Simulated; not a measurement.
W II, 73 electrons, occupied as [Xe] 4f14 5d2 6s1 7s2 (not the ground configuration). Calculated with a radial shooting solver on a logarithmic mesh with Libxc functionals: Dirac Kohn-Sham, XLYP, spin-unpolarised, spherical densities, finite nucleus; open shells are shared between the two j in proportion to 2j + 1; Fermi nuclear charge, rms radius 5.3658 fm.

Radial electron density D(r) = 4 pi r^2 rho(r):

```
   r/bohr * D(r) (the largest magnitude, 133, reaches the edge; | marks zero)
 0.003413 |                 *
   0.0047 |                        *
 0.006524 |                                 *
 0.008984 |                                       *
  0.01237 |                                          *
  0.01718 |                                        *
  0.02365 |                                     *
  0.03283 |                                         *
  0.04522 |                                                   *
  0.06227 |                                                      *
  0.08644 |                                             *
    0.119 |                                            *
   0.1639 |                                                  *
   0.2276 |                                  *
   0.3134 |                          *
   0.4351 |                              *
   0.5991 |                   *
   0.8251 |         *
    1.145 |     *
    1.577 | *
     2.19 |*
    3.015 *
    4.153 *
    5.765 *
    7.939 *
    10.93 *
    15.18 *
```

D(r) has 5 maxima, at r = 0.0126, 0.0566, 0.158, 0.418, 5.36 bohr, and minima at 0.0244, 0.101, 0.296, 3.80 bohr, inside which lie 2.02, 11.08, 29.96, 71.10 electrons.

Time and hardware: the calculation behind this needed 0.21 s of wall time on one thread of Intel Xeon Platinum 8375C. The host was shared with other jobs.
